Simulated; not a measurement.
The gradient vanishes at this geometry of CH4Si2 (point group C3v).

```xyz
7

C      0.5713     0.0601     0.1431
Si    -1.1821    -0.1244    -0.2961
Si     2.1307     0.2242     0.5338
H     -1.9122     1.1699    -0.1098
H     -1.3270    -0.5434    -1.7266
H     -1.8361    -1.1604     0.5651
H      3.5557     0.3741     0.8906
```
Charge 0, spin multiplicity 1.

Problem. Minimum or saddle, according to PBE/def2-TZVP, restricted?

Solution. Saddle of order 2, 304i, 304i cm⁻¹. Vibrational wavenumbers (cm⁻¹): 304i, 304i, 216, 216, 509, 637 (the lowest ones). The lowest imaginary mode moves mainly H7. Stepping along it and relaxing lowers the energy by 3.90 kcal/mol: the bonds are kept (that point against this one: C–Si 1.66/1.83 against 1.62/1.82 Å; sorted bond angles differing by up to 52°), and the point group is then Cs (minimum). Another start of this set ends 41.7 kcal/mol lower than the final point (a three-membered C–Si–Si ring, with one H on carbon and three on silicon; Cs).
